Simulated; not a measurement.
`NC#C[SeH]` + `B1CO1` → `[SeH]C1BO1` + `C#CN`  (formal exchange of groups at the Se–C bond)

Isolated molecules relaxed with PBE0-D4/def2-TZVP; ΔE leaves out vibrations. CCSD(T)/CBS is the MP2 limit (def2-TZVPP, def2-QZVPP) plus CCSD(T) − MP2 in def2-TZVPP, frozen cores. This one scheme is used for every species. Functionals use def2-TZVPP. HSE06 is defined as in plane-wave codes. For Se outer-core shells are correlated without core-valence functions, which leaves a few kJ/mol of doubt a bond. Scalar relativity is left out up to krypton. One conformer a species, not always the lowest.

Task: Is it downhill or uphill in electronic energy at CCSD(T)/CBS, and by how much? (Best estimate.)

Result: the program gave: Nearly level: ΔE = -1.4 kJ/mol.

Task: What do these levels give: r2SCAN-D4, B97M-V, r2SCANh-D4, HSE06-D4, CAM-B3LYP-D4, B2PLYP, RPA@PBE/def2-TZVPP, MP2/def2-SVP, CCSD(T)/def2-SVP, HF/def2-TZVPP, MP2/def2-TZVPP, CCSD(T)/def2-TZVPP? (Best estimate.)

Result: The calculation gave: r2SCAN-D4 5.9, B97M-V 9.2, r2SCANh-D4 6.5, HSE06-D4 8.6, CAM-B3LYP-D4 5.9, B2PLYP 5.3, RPA@PBE/def2-TZVPP 2.4, MP2/def2-SVP 8.1, CCSD(T)/def2-SVP 8.4, HF/def2-TZVPP 9.9, MP2/def2-TZVPP 2.7, CCSD(T)/def2-TZVPP 1.8 kJ/mol.

Largest T1 diagnostic among the species: 0.016.

Leaving LDA and LC-ωPBE aside and taking each functional with its dispersion term where it has one, the values, not all of them listed here, spread over 6.6 kJ/mol, from ωB97M-V to B97M-V. At CCSD(T), def2-SVP lies +9.8 kJ/mol from the extrapolated value and def2-TZVPP +3.2 kJ/mol.

Wall times of runs on species here (6 to 7 atoms): HSE06-D4/def2-TZVPP single point, 0.6 s; CCSD(T)/def2-SVP single point (4 runs), 0.4 to 5.5 s each; r2SCAN-D4/def2-TZVPP single point (4 runs), 0.95 to 6.5 s each; B97M-V/def2-TZVPP single point (4 runs), 1.4 to 13 s each; PBE0-D4/def2-TZVP relaxation (4 runs), 4.1 to 33 s each; CCSD(T)/def2-QZVPP single point, 2.9 min. They ran on 2 threads of AMD EPYC 7B13 or Arm Neoverse V1 (where recorded). Some hosts were shared, and the program was a development build.
